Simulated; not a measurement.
Species: C5H10N, net charge 0, doublet state. SMILES: [NH]C1CCCC1
Geometry: optimised at B3LYP-D3(BJ)/def2-TZVP.

Property: enthalpy of formation at 298 K, in kcal/mol. Terms: 6-31G* and kin with 6d, 5d where marked; LANL2DZ all-electron up to Ne; non-relativistic; 6-311+G** with 5d; spin-orbit terms left out; open shells spin-unrestricted; frozen cores in correlated levels. Basis-set limits of correlation are two-point, X^-3; Hartree-Fock from the larger set. [CCSD(T)-MP2]/basis is that difference in the basis named. First-principles rows: single points at B3LYP-D3(BJ) geometries, with unscaled harmonic terms from B3LYP/6-31G* at its own minima, enthalpies of formation by atomisation with measured atoms.

Coupled cluster is a level with limits of its own, used here on species with T1 under 0.025 (0.045 for open shells) and stable references: RI-MP2/CBS(cc-pVTZ,cc-pVQZ)+[CCSD(T)-MP2]/cc-pVTZ.

Value to compare with, RI-MP2/CBS(cc-pVTZ,cc-pVQZ)+[CCSD(T)-MP2]/cc-pVTZ: 38.4 kcal/mol.

| level | program | enthalpy of formation at 298 K (kcal/mol) | difference |
|---|---|---|---|
| HF/STO-3G | unnamed code | 171.2 | 132.8 |
| HF/3-21G | unnamed code | 490.2 | 451.8 |
| HF/LANL2DZ | unnamed code | 501.8 | 463.4 |
| HF/6-31G* | unnamed code | 435.7 | 397.3 |
| HF/6-311+G** | unnamed code | 440.8 | 402.4 |

Among the 5 habitual levels, HF/LANL2DZ lies farthest from RI-MP2/CBS(cc-pVTZ,cc-pVQZ)+[CCSD(T)-MP2]/cc-pVTZ (463.4 kcal/mol) and HF/STO-3G nearest (132.8); 5 of 5 lie above it, and their mean absolute difference is 369.5 kcal/mol, the median 402.4. One case shows no general order.

The sets are all those run for this method; left out are runs that failed, that the program found above a lower state of the same kind, or whose <S^2> lies over 0.5 above the pure value.
